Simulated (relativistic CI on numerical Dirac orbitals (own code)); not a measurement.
Energy levels of Cn73+

Method of calculation: Dirac-Coulomb-Breit CI, separate exchange-only KLI orbitals for each configuration, a model potential for QED, unscaled Slater integrals (own radial code, finite nucleus).

Configuration list (outside the closed core [Ar] 3d10): 4s²4p⁶4d³, 4s²4p⁶4d²4f, 4s²4p⁵4d⁴, 4s4p⁶4d⁴, 4s4p⁶4d³4f, 4s²4p⁶4d4f5s, 4s²4p⁶4d²5s, 4s²4p⁶4d²5p, 4s²4p⁵4d³5s, 4s²4p⁶4d²5d, 4s²4p⁶4d4f², 4s²4p⁶4f³, 4s4p⁶4d4f³, 4s²4p⁶4f²5s, 4s²4p⁶4f²5p, 4s²4p⁶4d5s², 4s²4p⁶4f5s², 4s4p⁶4d4f5s², 4s²4p⁶5s²5p. Double excitations out of closed p, d and f shells are left out; levels of such configurations are missing from the list, as are those of other unlisted configurations, and high levels can miss mixing partners. These lack a partner that the ground configuration has and come out too high: 4s²4p⁵4d³5s, 4s²4p⁶4d²5d.

The lowest level is 4s²4p⁶4d³ ²D3/2, with 44 % of that term; Hund's rules for 4s²4p⁶4d³ give ⁴F with J = 3/2, of which the calculation keeps J, while another term leads.

| No. | Configuration | Term | J | E (10³ cm⁻¹) | % | Next component (%) | Landé g | Lifetime (s) |
| --- | --- | --- | --- | --- | --- | --- | --- | --- |
| 1 | 4s²4p⁶4d³ | ²D | 3/2 | 0.0 | 44 | 37 ⁴F | 0.764 |  |
| 2 | 4s²4p⁶4d³ | ⁴F | 5/2 | 1238.5 | 77 | 20 ²D | 1.059 | 2.57e-08 |
| 3 | 4s²4p⁶4d³ | ⁴P | 3/2 | 1268.4 | 38 | 35 ⁴F | 1.141 | 3.33e-08 |
| 4 | 4s²4p⁶4d³ | ²H | 9/2 | 1299.2 | 51 | 40 ²G | 1.015 |  |
| 5 | 4s²4p⁶4d³ | ⁴P | 1/2 | 1301.2 | 55 | 45 ²P | 1.752 | 8.98e-08 |
| 6 | 4s²4p⁶4d³ | ²G | 7/2 | 1303.3 | 51 | 26 ²F | 1.023 | 1.10e-05 |
| 7 | 4s²4p⁶4d³ | ²D | 5/2 | 1445.6 | 54 | 25 ²F | 1.186 | 4.61e-07 |
| 8 | 4s²4p⁶4d³ | ⁴F | 7/2 | 2525.9 | 74 | 24 ²G | 1.141 | 1.57e-08 |
| 9 | 4s²4p⁵4d⁴ | ²P° | 3/2 | 2535.3 | 20 | 19 ⁴D° | 1.364 | 1.99e-11 |
| 10 | 4s²4p⁶4d³ | ⁴F | 9/2 | 2559.6 | 46 | 39 ²H | 1.122 | 2.64e-08 |
| 11 | 4s²4p⁶4d³ | ⁴P | 3/2 | 2581.0 | 39 | 35 ²D | 1.080 | 1.49e-08 |
| 12 | 4s²4p⁶4d³ | ²P | 1/2 | 2599.7 | 55 | 45 ⁴P | 1.560 | 2.16e-08 |
| 13 | 4s²4p⁶4d³ | ⁴P | 5/2 | 2599.9 | 50 | 29 ²D | 1.340 | 2.46e-08 |
| 14 | 4s²4p⁶4d³ | ²H | 11/2 | 2614.9 | 100 |  | 1.078 | 7.15e-08 |
| 15 | 4s²4p⁶4d³ | ²F | 7/2 | 2660.6 | 72 | 26 ²G | 1.066 | 5.64e-08 |
| 16 | 4s²4p⁶4d³ | ²F | 5/2 | 2664.9 | 47 | 40 ²D | 1.059 | 4.24e-08 |
| 17 | 4s²4p⁶4d³ | ²D | 3/2 | 2780.3 | 86 | 10 ²P | 0.837 | 3.64e-08 |
| 18 | 4s²4p⁵4d⁴ | ⁴D° | 5/2 | 3722.3 | 30 | 20 ⁶D° | 1.442 | 2.25e-11 |
| 19 | 4s²4p⁵4d⁴ | ⁴P° | 1/2 | 3775.0 | 27 | 26 ²P° | 1.664 | 1.31e-11 |
| 20 | 4s²4p⁵4d⁴ | ²D° | 3/2 | 3782.3 | 26 | 21 ⁴F° | 1.291 | 2.61e-11 |
| 21 | 4s²4p⁵4d⁴ | ²F° | 7/2 | 3784.5 | 26 | 22 ⁴D° | 1.187 | 2.68e-11 |
| 22 | 4s²4p⁵4d⁴ | ⁴F° | 9/2 | 3785.9 | 26 | 23 ²G° | 1.164 | 2.75e-11 |
| 23 | 4s²4p⁵4d⁴ | ²H° | 11/2 | 3814.7 | 31 | 29 ⁴G° | 1.125 | 5.71e-11 |
| 24 | 4s²4p⁵4d⁴ | ²F° | 7/2 | 3834.6 | 21 | 21 ²G° | 1.102 | 1.60e-11 |
| 25 | 4s²4p⁶4d³ | ²G | 9/2 | 3847.4 | 45 | 44 ⁴F | 1.177 | 1.43e-08 |
| 26 | 4s²4p⁵4d⁴ | ²F° | 5/2 | 3862.9 | 25 | 23 ²D° | 1.032 | 1.51e-11 |
| 27 | 4s²4p⁵4d⁴ | ⁴D° | 3/2 | 3900.4 | 20 | 17 ²D° | 1.352 | 1.43e-11 |
| 28 | 4s²4p⁵4d⁴ | ⁴D° | 5/2 | 3909.7 | 21 | 18 ²D° | 1.189 | 8.95e-12 |
| 29 | 4s²4p⁶4d³ | ²P | 3/2 | 3920.1 | 47 | 34 ²D | 1.175 | 1.40e-08 |
| 30 | 4s²4p⁵4d⁴ | ²G° | 9/2 | 3928.4 | 33 | 20 ²H° | 1.103 | 4.72e-11 |
| 31 | 4s²4p⁵4d⁴ | ²F° | 5/2 | 3948.4 | 25 | 17 ⁴G° | 0.908 | 1.66e-12 |
| 32 | 4s²4p⁵4d⁴ | ²F° | 7/2 | 3951.2 | 26 | 23 ⁴F° | 1.125 | 2.79e-11 |
| 33 | 4s²4p⁶4d³ | ²D | 5/2 | 3975.0 | 56 | 20 ²F | 1.177 | 1.32e-08 |
| 34 | 4s²4p⁵4d⁴ | ²D° | 3/2 | 3996.2 | 26 | 19 ⁴F° | 0.829 | 9.94e-13 |
| 35 | 4s²4p⁵4d⁴ | ⁴D° | 1/2 | 4004.2 | 22 | 21 ²P° | 0.746 | 7.20e-13 |
| 36 | 4s²4p⁶4d²4f | ⁴H° | 7/2 | 4108.1 | 44 | 40 ²G° | 0.814 | 7.38e-11 |
| 37 | 4s²4p⁶4d²4f | ⁴I° | 9/2 | 4117.9 | 56 | 34 ²H° | 0.812 | 6.28e-11 |
| 38 | 4s²4p⁶4d²4f | ²P° | 1/2 | 4309.7 | 28 | 18 4s²4p⁵4d⁴ ⁴D° | 0.725 | 1.76e-13 |
| 39 | 4s²4p⁶4d²4f | ²F° | 5/2 | 4314.3 | 44 | 28 ⁴G° | 0.841 | 6.11e-11 |
| 40 | 4s²4p⁶4d²4f | ²D° | 3/2 | 4561.2 | 28 | 20 ⁴F° | 0.806 | 9.02e-14 |
| 41 | 4s²4p⁶4d²4f | ⁴G° | 5/2 | 4602.2 | 28 | 23 ²F° | 0.848 | 8.88e-14 |
| 42 | 4s²4p⁶4d²4f | ²F° | 7/2 | 4604.9 | 27 | 18 ⁴G° | 1.075 | 1.94e-12 |
| 43 | 4s²4p⁶4d²4f | ⁴I° | 11/2 | 4636.0 | 28 | 27 ²I° | 1.011 | 2.43e-12 |
| 44 | 4s²4p⁶4d²4f | ²D° | 5/2 | 4641.2 | 26 | 22 ⁴D° | 1.152 | 4.09e-13 |
| 45 | 4s²4p⁶4d²4f | ⁴H° | 9/2 | 4643.9 | 30 | 26 ²G° | 1.033 | 2.34e-12 |

Energies count from the lowest computed level; ° marks odd parity; lifetimes are radiative, by E1, M1, E2, M2, E3 decay to levels of this space only; some are left blank where a channel outside the calculation adds to the decay or the decay crosses a small, uncertain gap.

The mean weight of the leading LS term, summed over parents, in these 45 levels is 41 %, and that of the leading jj configuration (from the same eigenvectors) 93 %, so jj coupling describes them better and the LS labels are nominal.

At this charge energies of transitions that change n are usually good to better than 1 %, and those within a shell (Δn = 0) to a few per cent.

LS names give the leading component of a level, which can be under half, so a name can repeat, a term be missing and a line seem to break the LS rules.

Timing: the calculation behind this took 1.4 s of wall time on one thread of Arm Neoverse V2. The host was shared with other jobs, which can slow a run.
